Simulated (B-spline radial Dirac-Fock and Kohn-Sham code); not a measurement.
ΔSCF core binding energies without Breit or QED terms, calculated with a radial finite-basis atomic code.

A sound run for fermium as Fm⁵⁺ in the configuration [Rn] 5f9: The ground state converged in 11 iterations, with total energy -34858.63956 Ha, virial ratio 1.77755 and highest orbital energy -77.44 eV. ΔSCF binding energies: K (1s) 142987.5 eV, L3 (2p3/2) 21021.8 eV, M5 (3d5/2) 4581.1 eV.

A second run, with one unsound setting: The ground state converged in 10 iterations, with total energy -28432.10586 Ha, virial ratio 2.08185 and highest orbital energy -86.74 eV. ΔSCF binding energies: K (1s) 78351.0 eV, L3 (2p3/2) 21048.9 eV, M5 (3d5/2) 4728.1 eV.

```
iter   energy (Ha)        error
   1   -28396.61466264  4.82e+00
   2   -28418.30146963  9.80e-01
   3   -28431.21900306  2.83e-01
   4   -28432.01895460  1.06e-01
   5   -28432.09528625  2.94e-02
   6   -28432.10439386  1.02e-02
   7   -28432.10583705  1.17e-03
   8   -28432.10585389  4.73e-04
   9   -28432.10585644  3.13e-05
  10   -28432.10585645  6.88e-07
```

Question: Which fault fits the second run best?
A. tolerance below the noise
B. unbound anion
C. damping too heavy
D. nuclear radius in wrong units

Answer: D. The input had radius_factor = 100.0: radius_factor inflates the nucleus far beyond its size, which weakens the binding of the inner electrons.
